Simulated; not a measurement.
Reactions of `C#[C][In]([SiH3])[Cl]`.

Gas-phase electronic energies from the program, PBE0-D4/def2-TZVP geometries. CCSD(T)/CBS is the MP2 limit (def2-TZVPP, def2-QZVPP) plus CCSD(T) − MP2 in def2-TZVPP, frozen cores. This one scheme is used for every species, atoms too. For atomizations the MP2-based limit and the directly extrapolated one differ by several kJ/mol either way, and by 10 to 25 for some Ge, Se and Sn compounds, so smaller differences from it don't rank the levels. DFT in def2-TZVPP. B3LYP here is the variant with VWN-RPA as its local correlation; programs differ in this. No spin–orbit coupling; open shells (•) take unrestricted orbitals. Spin–orbit coupling would lower the free atoms: a little for C, Cl, Si; strongly for In. Elements past krypton have def2 core potentials. For Ge, In, Sc outer-core shells are correlated without core-valence functions, so the limit isn't a true one: a few kJ/mol of doubt a bond, and 10 to 20 or more in all where bonds break to atoms. Scalar relativity is left out up to krypton. One conformer a species, not always the lowest.

| reaction | B3LYP-D4 (kJ/mol) | B2PLYP (kJ/mol) |
| --- | --- | --- |
| `C#[C][In]([SiH3])[Cl]` + HCl → `C#[C][In]([Cl])[Cl]` + SiH₄ | -69 | -73 |
| `C#[C][In]([SiH3])[Cl]` + `O=[CH][GeH2][Cl]` → `O=[CH][GeH2][SiH3]` + `C#[C][In]([Cl])[Cl]` | -12 | -13 |
| `C#[C][In]([SiH3])[Cl]` → `C#[C][InH][Cl]` + `[SiH2]` | 271 | 271 |
| `C#[C][In]([SiH3])[Cl]` + `[OH][Sc]([F])[Cl]` → `[F][Sc]([Cl])[O][SiH3]` + `C#[C][InH][Cl]` | -68 | -72 |
| `C#[C][In]([SiH3])[Cl]` + H₂ → `C#[C][InH][Cl]` + SiH₄ | 18 | 13 |
| `C#[C][In]([SiH3])[Cl]` → 2 C• + Cl• + 4 H• + In• + Si• | 2966 | 2951 |
| `C#[C][In]([SiH3])[Cl]` + `[SiH3]CCCl` → `C#[C][In]([Cl])[Cl]` + `[SiH3]CC[SiH3]` | -111 | -114 |
| `C#[C][In]([SiH3])[Cl]` + `[OH][Al]([OH])[SH]` → `[OH][Al]([SH])[O][SiH3]` + `C#[C][InH][Cl]` | -73 | -75 |
| `C#[C][In]([SiH3])[Cl]` + HCl → `[SiH3][In]([Cl])[Cl]` + acetylene | -102 | -98 |
| `C#[C][In]([SiH3])[Cl]` + `C[O][Zn][OH]` → `C[O][Zn][O][SiH3]` + `C#[C][InH][Cl]` | -66 | -71 |

(1) Give the CCSD(T)/CBS values in the same order. (Best estimate.)

Largest T1 diagnostic: 0.017, for `C[O][Zn][OH]`.

## Answers

(1) Computed: -70, -18, 276, -71, 20, 3006, -117, -71, -95, -67 kJ/mol.

Wall times of runs on species here (2 to 14 atoms): PBE0-D4/def2-TZVPP single point (19 runs), 0.05 to 6.5 s each on 2 to 4 threads, plus one NVIDIA H100 GPU for one of the runs; CCSD(T)/def2-QZVPP single point (7 runs), 0.15 to 12 s each on 2 threads, plus one NVIDIA H100 GPU for 2 of the runs; PBE0-D4/def2-TZVP relaxation (19 runs), 0.15 s to 1.7 min each on 2 to 4 threads, plus one NVIDIA H100 GPU for 2 of the runs; PBE0-D4/def2-TZVP vibrational analysis (16 runs), 0.15 s to 3 min each on 2 to 4 threads, plus one NVIDIA H100 GPU for 2 of the runs. They ran on various AMD EPYC, Arm Neoverse and Intel Xeon processors (where recorded). Some hosts and some GPUs were shared, and the program was a development build.
